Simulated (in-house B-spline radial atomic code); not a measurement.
**Binding energies in the francium ion Fr⁷³⁺**

NIST's tabulated ground configuration is [Ne] 3s2 3p2; each binding energy is the energy of the ion with one electron taken from that subshell, relaxed, less that of the parent. All numbers are computed (Dirac-Hartree-Fock, average of configuration; Fermi nucleus of rms radius 5.6951 fm) with an all-electron radial atomic-structure program (B-spline basis), not measured. Energies include first-order Breit, QED and recoil terms.

| subshell | X-ray name | binding energy (eV) | -ε (eV) | relaxation (eV) |
| --- | --- | --- | --- | --- |
| 1s | K | 107939 | 108570.6 | 32.6 |
| 2s | L1 | 25100.5 | 25187.2 | 5.7 |
| 3s | M1 | 10123.7 | 10145.4 | 0.6 |
| 3p | M2,3 | 9377.5 | 9392.3 | 0.6 |

Relaxation = -ε minus the binding energy without Breit, QED and recoil terms.

Question: What does it cost to remove two 1s electrons?

Answer: 217840 eV, which is 1962 eV more than the two single binding energies together.

Cost: 12 timed runs behind this took 0.22 to 0.74 s of wall time each (median 0.25 s), on one thread (processor not recorded).
